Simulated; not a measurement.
C3H8Ge can be A, `C=C[CH2][GeH3]`, or B, `C1[CH2][GeH2][CH2]1`.

Computed with an electronic-structure code on PBE0-D4/def2-TZVP structures; ΔE is electronic, products minus reactants. CCSD(T)/CBS adds triple-zeta CCSD(T) − MP2 to the extrapolated MP2 energy (def2 sets, frozen cores). Functionals use def2-TZVPP. B3LYP here is the variant with VWN-RPA as its local correlation; programs differ in this. For Ge outer-core shells are correlated without core-valence functions, which leaves a few kJ/mol of doubt a bond. Scalar relativity is left out up to krypton. Each species was taken in one conformer, which may not be the lowest.

Question: Which isomer does CCSD(T)/CBS put lower? Give the gap. (An estimate is asked.)

Answer: The calculation gave: B, by 12.2 kJ/mol.

Question: Give E(B) − E(A) in kJ/mol with HF/def2-TZVPP, MP2/def2-TZVPP, ωB97M-V, r2SCAN-D4, CCSD(T)/def2-TZVPP, PBE-D4, B3LYP-D4. (Best estimate.)

Answer: Computed: HF/def2-TZVPP 16.0, MP2/def2-TZVPP -20.7, ωB97M-V -13.0, r2SCAN-D4 -10.3, CCSD(T)/def2-TZVPP -11.0, PBE-D4 -14.6, B3LYP-D4 3.2. The order is the other way round with HF/def2-TZVPP, B3LYP-D4.

Largest T1 diagnostic: 0.011.

From PBE to PBE0 (25 % exact exchange), in def2-TZVPP and without D4, E(B) − E(A) moves by −6.4 kJ/mol. In def2-TZVPP, CCSD(T) changes the Hartree–Fock value by −26.9 kJ/mol (the triples alone add −0.9 kJ/mol) and MP2 changes it by −36.7 kJ/mol.

Wall-clock times of runs on species here (12 atoms): PBE-D4/def2-TZVPP single point (2 runs), 1.7 to 3.1 s each; r2SCAN-D4/def2-TZVPP single point (2 runs), 2.8 to 6.5 s each; wB97M-V/def2-TZVPP single point (2 runs), 7 to 13 s each; CCSD(T)/def2-TZVPP single point (2 runs), 94 s to 3.6 min each. They ran on 4 threads of Arm Neoverse V1 or Intel Xeon Platinum 8488C. The hosts were shared, and the program was a development build.
